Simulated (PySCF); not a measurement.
C2H8BeGe (SMILES C[CH2][Be][GeH3]), singlet, geometry from GFN2-xTB (such geometries of metal compounds can be far from the true shape); PBE0/6-31G, IEF-PCM(chloroform) (PySCF).

The PySCF input:
```python
from pyscf import gto, scf, dft, solvent

mol = gto.Mole()
mol.atom = '''
    Be    0.45534101   -0.64583536   -0.10626901
    C     1.38193252   -1.84655809   -0.93398735
    C     1.41133764   -1.57940415   -2.45521587
    H     1.01809822   -2.87373742   -0.81305108
    H     2.42933344   -1.92029557   -0.61842788
    H     1.85880192   -0.61283739   -2.67818066
    H     0.40850047   -1.58806509   -2.87763739
    H     1.99562684   -2.34306197   -2.97008455
    Ge   -0.71655470    0.88307445    0.84850394
    H    -0.92895700    0.80717409    2.33641647
    H    -0.27920856    2.32197102    0.77977365
    H    -2.15343009    1.08958480    0.44936064
'''
mol.basis = '6-31g'
mol.verbose = 4
mol.build()

mf = dft.RKS(mol)
mf.xc = 'pbe0'
mf = mf.PCM()
mf.with_solvent.method = 'IEF-PCM'
mf.with_solvent.eps = 4.7113
mf.kernel()
mf.analyze()
```

What the program printed (banner, timings and long lists left out):

```
PySCF version 2.14.0

[INPUT] verbose = 4
[INPUT] num. atoms = 12
[INPUT] num. electrons = 56
[INPUT] charge = 0
[INPUT] spin (= nelec alpha-beta = 2S) = 0
[INPUT] symmetry False subgroup None
[INPUT] Mole.unit = angstrom
[INPUT] Symbol           X                Y                Z      unit          X                Y                Z       unit  Magmom
[...]
nuclear repulsion = 191.581521806233
number of shells = 42
number of NR pGTOs = 188
number of NR cGTOs = 70
basis = 6-31g
ecp = {}

******** <class 'pyscf.solvent._attach_solvent.PCMRKS'> ********
method = PCMRKS
initial guess = minao
damping factor = 0
level_shift factor = 0
DIIS = <class 'pyscf.scf.diis.CDIIS'>
diis_start_cycle = 1
diis_space = 8
diis_damp = 0
SCF conv_tol = 1e-09
SCF conv_tol_grad = None
SCF max_cycles = 50
direct_scf = True
direct_scf_tol = 1e-13
XC library pyscf.dft.libxc version 7.1.2
    S. Lehtola, C. Steigemann, M. J. T. Oliveira, and M. A. L. Marques,  SoftwareX 7, 1–5 (2018)
XC functionals = pbe0
    C. Adamo and V. Barone,  J. Chem. Phys. 110, 6158 (1999)
    M. Ernzerhof and G. E. Scuseria,  J. Chem. Phys. 110, 5029 (1999)
radial grids:
    Treutler-Ahlrichs [JCP 102, 346 (1995); DOI:10.1063/1.469408] (M4) radial grids

becke partition: Becke, JCP 88, 2547 (1988); DOI:10.1063/1.454033
pruning grids: <function nwchem_prune>
grids dens level: 3
symmetrized grids: False
atomic radii adjust function: <function treutler_atomic_radii_adjust>
small_rho_cutoff = 0
******** <class 'pyscf.solvent.pcm.PCM'> (In testing) ********

WARN: PCM is an experimental feature. It is still in testing.
Features and APIs may be changed in the future.

lebedev_order = 29 (302 grids per sphere)
eps = 4.7113
frozen = False
Set gradient conv threshold to 3.16228e-05
Initial guess from minao.
tot grids = 141064
PCM E_diel = -0.000891610373157047
Solvent Energy = -0.000891610373157047
init E= -2171.42436965802
[...]
PCM E_diel = -0.00383626755418699
Solvent Energy = -0.00383626755418699
cycle= 1 E= -2171.94291876652  delta_E= -0.519  |g|= 0.364  |ddm|= 2.89
[...]
PCM E_diel = -0.00433514758806611
Solvent Energy = -0.00433514758806611
cycle= 2 E= -2171.93331868481  delta_E= 0.0096  |g|= 0.409  |ddm|= 0.78
[...]
PCM E_diel = -0.00408404019366876
Solvent Energy = -0.00408404019366876
cycle= 3 E= -2171.98043578625  delta_E= -0.0471  |g|= 0.0148  |ddm|= 0.409
[...]
PCM E_diel = -0.00419983962190153
Solvent Energy = -0.00419983962190153
cycle= 4 E= -2171.98049558026  delta_E= -5.98e-05  |g|= 0.00866  |ddm|= 0.0277
[...]
PCM E_diel = -0.00419915916815032
Solvent Energy = -0.00419915916815032
cycle= 5 E= -2171.98050759166  delta_E= -1.2e-05  |g|= 0.000925  |ddm|= 0.00752
[...]
PCM E_diel = -0.00419927755181266
Solvent Energy = -0.00419927755181266
cycle= 6 E= -2171.98050783062  delta_E= -2.39e-07  |g|= 0.000299  |ddm|= 0.00176
[...]
PCM E_diel = -0.00419997247995298
Solvent Energy = -0.00419997247995298
cycle= 7 E= -2171.98050785095  delta_E= -2.03e-08  |g|= 9.82e-05  |ddm|= 0.000366
[...]
PCM E_diel = -0.00420057365315949
Solvent Energy = -0.00420057365315949
cycle= 8 E= -2171.98050785331  delta_E= -2.35e-09  |g|= 1.01e-05  |ddm|= 0.000109
[...]
PCM E_diel = -0.00420057921148754
Solvent Energy = -0.00420057921148754
cycle= 9 E= -2171.98050785335  delta_E= -4.27e-11  |g|= 1.19e-06  |ddm|= 2.7e-05
[...]
PCM E_diel = -0.00420057734786932
Solvent Energy = -0.00420057734786932
Extra cycle  E= -2171.98050785335  delta_E= -5.91e-12  |g|= 7.99e-07  |ddm|= 4.17e-06
converged SCF energy = -2171.98050785335
**** SCF Summaries ****
Total Energy =                       -2171.980507853354993
Nuclear Repulsion Energy =             191.581521806233326
One-electron Energy =                -3404.067204368155217
Two-electron Energy =                 1040.509375285914984
Two-electron Coulomb Energy =         1135.974724287407753
DFT Exchange-Correlation Energy =      -95.465349001492854
HOMO-LUMO gap [eV] =                     6.976430094438665
**** MO energy ****
[...]
 ** Mulliken pop on meta-lowdin orthogonal AOs  **
 ** Mulliken pop  **
 ** Mulliken atomic charges  **
charge of    0Be =      1.08281
charge of    1C =     -0.76638
charge of    2C =     -0.33364
charge of    3H =      0.10736
charge of    4H =      0.10737
charge of    5H =      0.10638
charge of    6H =      0.10635
charge of    7H =      0.10638
charge of    8Ge =     -0.41071
charge of    9H =     -0.03570
charge of   10H =     -0.03508
charge of   11H =     -0.03514
Dipole moment(X, Y, Z, Debye):  1.12512, -1.45705, -0.93673
```
